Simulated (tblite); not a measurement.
Species: C7H13P.
SMILES: `CC(C)(P(C#C)C)C`

All values are computed: GFN2-xTB (tblite) harmonic vibrations without scaling, gas phase. The method is semi-empirical: single wavenumbers can be off by several per cent or more.

Harmonic wavenumbers (cm⁻¹): 47.4, 107.2, 139.0, 156.7, 189.5, 213.4, 226.4, 235.5, 276.2, 285.4, 309.8, 353.8, 360.9, 397.6, 413.6, 592.2, 641.0, 661.9, 669.1, 724.2, 855.3, 869.2, 875.6, 960.1, 964.5, 965.4, 1024.7, 1027.9, 1197.3, 1225.6, 1233.9, 1310.1, 1403.2, 1405.3, 1425.0, 1442.4, 1455.7, 1488.1, 1490.4, 1492.2, 1504.4, 1506.4, 1510.9, 2190.0, 3001.5, 3003.2, 3004.5, 3007.4, 3009.5, 3010.2, 3014.3, 3016.0, 3020.1, 3022.7, 3025.1, 3029.9, 3361.5.

A = 2212, B = 1430, C = 1164 MHz; mass 128.075 u (most abundant isotopes); point group C1, symmetry number 1.

Zero-point energy?

½Σν̃ = 38675 cm⁻¹ = 110.58 kcal/mol.

Give the ideal-gas entropy at 350 K and 1 bar in the rigid-rotor, harmonic-oscillator model (classical rotation).

Translation 41.28, rotation 29.34, vibration 39.47: S = 110.1 cal/(mol K).

And Cp and H(350 K) − H(0)?

Cp = 49.02 cal/(mol K), of which vibrations give 41.07 (their classical limit is 57 R = 113.3); H(350 K) − H(0) = 10.28 kcal/mol without the zero-point energy, 7.50 from vibrations.

What must be added to the electronic energy to get the Gibbs energy at 350 K and 1 bar?

ZPE + [H(350 K) − H(0)] − T·S = 110.58 + 10.28 − 38.53 = 82.33 kcal/mol.

Blend soft modes into free rotors: weight 1/[1 + (100 cm⁻¹/ν̃)⁴] for the oscillator and the rest for a rotor with moment μB/(μ + B), μ = h/(8π²ν), B = 10⁻⁴⁴ kg m². What vibrational entropy results?

37.63 cal/(mol K) in place of 39.47, which changes −T·S at 350 K by +0.64 kcal/mol.

How do the functions run with temperature in this model?

```
 T (K)  S (cal/(mol K))  Cp (cal/(mol K))  H − H(0) (kcal/mol)  G − H(0) (kcal/mol)  ln q(vib)
   150             78.5              27.8                 2.53                -9.24       2.87
   250             95.4              38.9                 5.88               -17.96       5.96
298.15            102.6              43.9                 7.87               -22.73       7.47
   400            116.9              53.7                12.85               -33.92      10.61
   600            141.8              69.2                25.23               -59.86      16.51
   900            173.1              85.0                48.53              -107.25      24.66
```

q(vib) and H(0) count from the zero-point level.

Hindered rotation and anharmonicity are outside this model. The structure is chiral; the term R ln 2 for an equal mix with its mirror image is left out.

The values belong to the conformer `[CH:1]#[C:2][P:3]([CH3:4])[C:5]([CH3:6])([CH3:7])[CH3:8]`: C2–P3–C5–C6 -51°.

Timing: the GFN2-xTB harmonic vibrations run behind this (21 atoms in its input) needed 0.87 s (wall time) on one thread of Arm Neoverse V1. The host was shared with other jobs, which can slow a run.
